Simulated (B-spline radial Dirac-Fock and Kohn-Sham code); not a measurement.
## Magnetic form factor of the 5f shell of U

System: atomic uranium, [Rn] 5f2 6d2 7s2 (not the ground configuration).

Input file task.json (cfg lists n, l and occupation; rrms is the nuclear radius in fm):

```json
{"items": [{
  "Z": 92,
  "q": 0,
  "cfg": [[1, 0, 2], [2, 0, 2], [2, 1, 6], [3, 0, 2], [3, 1, 6], [3, 2, 10], [4, 0, 2], [4, 1, 6], [4, 2, 10], [4, 3, 14], [5, 0, 2], [5, 1, 6], [5, 2, 10], [5, 3, 2], [6, 0, 2], [6, 1, 6], [6, 2, 2], [7, 0, 2]],
  "A": 238,
  "rrms": 5.8571,
  "do": ["scatter"],
  "s": [0.0, 0.05, 0.1, 0.15, 0.2, 0.25, 0.3, 0.35, 0.4, 0.45, 0.5, 0.6, 0.7, 0.8, 0.9, 1.0, 1.1, 1.2, 1.4, 1.6, 1.8, 2.0, 2.5, 3.0, 3.5, 4.0, 5.0, 6.0],
  "pz": [0, 0.1, 0.2, 0.3, 0.4, 0.5, 0.6, 0.8, 1.0, 1.2, 1.4, 1.6, 1.8, 2.0, 2.5, 3.0, 4.0, 5.0, 7.0, 10.0, 15.0, 20.0, 30.0, 40.0, 60.0, 100.0],
  "hv_scatter": [1000, 17479.3, 30000, 50000, 100000, 200000, 500000, 1000000]
}]}
```

Run with: `python xray_run.py task.json out`

The computed values come from an atomic code on a B-spline grid: Dirac-Fock orbitals of the configuration average with a finite nucleus. ⟨j_K⟩ is the integral of the 5f radial density with the spherical Bessel function j_K(4πsr), s = sin θ/λ.

| s (Å⁻¹) | ⟨j0⟩ | ⟨j2⟩ | ⟨j4⟩ | ⟨j6⟩ |
| --- | --- | --- | --- | --- |
| 0 | 1.0000 | 0.0000 | 0.0000 | 0.0000 |
| 0.05 | 0.9593 | 0.0161 | 0.0001 | 0.0000 |
| 0.1 | 0.8489 | 0.0579 | 0.0018 | 0.0000 |
| 0.15 | 0.6964 | 0.1104 | 0.0076 | 0.0004 |
| 0.2 | 0.5322 | 0.1587 | 0.0186 | 0.0018 |
| 0.25 | 0.3793 | 0.1934 | 0.0341 | 0.0046 |
| 0.3 | 0.2504 | 0.2110 | 0.0518 | 0.0094 |
| 0.35 | 0.1501 | 0.2128 | 0.0692 | 0.0158 |
| 0.4 | 0.0774 | 0.2020 | 0.0843 | 0.0235 |
| 0.45 | 0.0283 | 0.1828 | 0.0958 | 0.0318 |
| 0.5 | -0.0018 | 0.1588 | 0.1033 | 0.0400 |
| 0.6 | -0.0240 | 0.1078 | 0.1065 | 0.0540 |
| 0.7 | -0.0193 | 0.0636 | 0.0976 | 0.0629 |
| 0.8 | -0.0060 | 0.0315 | 0.0819 | 0.0661 |
| 0.9 | 0.0069 | 0.0113 | 0.0640 | 0.0644 |
| 1 | 0.0161 | 0.0004 | 0.0468 | 0.0592 |
| 1.1 | 0.0210 | -0.0039 | 0.0320 | 0.0518 |
| 1.2 | 0.0223 | -0.0041 | 0.0202 | 0.0435 |
| 1.4 | 0.0187 | 0.0005 | 0.0055 | 0.0274 |
| 1.6 | 0.0120 | 0.0059 | -0.0004 | 0.0149 |

Radial moments of the shell: ⟨r²⟩ = 2.264, ⟨r⁴⟩ = 10.62, ⟨r⁶⟩ = 99.11 in powers of bohr.
